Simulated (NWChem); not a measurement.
Molecule: GaH2OCl2F; SMILES of its parts O.[F][Ga]([Cl])[Cl]

```xyz
7

Ga    -0.1164    -0.0421     0.1619
F     -1.5844     0.0250     1.1371
Cl     1.0394     1.7699     0.0672
Cl     0.8150    -1.9436    -0.0847
O     -1.2992     0.3086    -1.4965
H     -1.0805     1.1718    -1.8795
H     -2.1843     0.3923    -1.1044
```
Atoms are numbered in this order, from 1.

Results from NWChem. Structure relaxed at the PBE0/def2-SVP level.

For level PBE0/aug-cc-pVDZ:

- orbital gap (eV): 7.59
- dipole (D): 4.25

### Question
Estimate the same quantities for level PBE0/cc-pVDZ.

### Answer
| Property | Value |
|---|---|
| orbital gap (eV) | 8.05 |
| dipole (D) | 4.47 |
